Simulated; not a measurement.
All-electron atom: neutral selenium in [Ar] 3d10 4s2 4p4.

Calculated with a radial shooting solver on a logarithmic mesh with Libxc functionals: Dirac Kohn-Sham, BLYP, spin-unpolarised, spherical densities, finite nucleus; open shells fill j = l - 1/2 first; Fermi nuclear charge, rms radius 4.14 fm.

Energy parts (eV):
| part | energy |
|---|---|
| total | -66138.069 |
| kinetic | 67726.398 |
| electron-nucleus | -159680.202 |
| Hartree | 28219.342 |
| exchange-correlation | -2403.606 |

Orbitals (lengths in bohr, moments of r in powers of bohr; r(max) is where P^2 peaks):
| orbital | occ. | eigenvalue (eV) | <r> | r(max) | <r^2> | small-component weight |
|---|---|---|---|---|---|---|
| 1s1/2 | 2 | -12503.66 | 0.04408 | 0.02879 | 0.002616 | 1.52e-02 |
| 2s1/2 | 2 | -1606.586 | 0.1957 | 0.1646 | 0.04522 | 2.98e-03 |
| 2p1/2 | 2 | -1441.542 | 0.1685 | 0.1295 | 0.03486 | 2.97e-03 |
| 2p3/2 | 4 | -1399.749 | 0.1723 | 0.1327 | 0.03632 | 2.91e-03 |
| 3s1/2 | 2 | -212.9676 | 0.5741 | 0.5023 | 0.3797 | 7.06e-04 |
| 3p1/2 | 2 | -156.5555 | 0.5826 | 0.4945 | 0.3986 | 6.55e-04 |
| 3p3/2 | 4 | -150.6723 | 0.5932 | 0.5031 | 0.4131 | 6.37e-04 |
| 3d3/2 | 4 | -53.4188 | 0.6285 | 0.4506 | 0.4947 | 5.13e-04 |
| 3d5/2 | 6 | -52.5233 | 0.6329 | 0.4534 | 0.5017 | 5.08e-04 |
| 4s1/2 | 2 | -17.1302 | 1.791 | 1.504 | 3.695 | 9.69e-05 |
| 4p1/2 | 2 | -6.5808 | 2.279 | 1.777 | 6.169 | 6.13e-05 |
| 4p3/2 | 2 | -6.2021 | 2.333 | 1.814 | 6.473 | 5.87e-05 |

The highest occupied level is 4p3/2 at -6.202 eV. For comparison, the ionisation energy in NIST's Atomic Spectra Database is 9.752 eV (measured). In exact Kohn-Sham theory the highest level is minus the ionisation energy, but local and semilocal functionals leave it too shallow, through self-interaction and a potential that decays too fast; potentials with the right tail come closer. The density falls to 0.001 e/bohr^3 at r = 4.30 bohr. The electron density at the nucleus is 3.977e+04 e/bohr^3.

Beside tabulated values, note that spin-unpolarised runs miss the spin-polarisation part of the exchange energy of open shells.

Time and hardware: the run behind this took 0.19 s of wall time on one thread (processor not recorded).
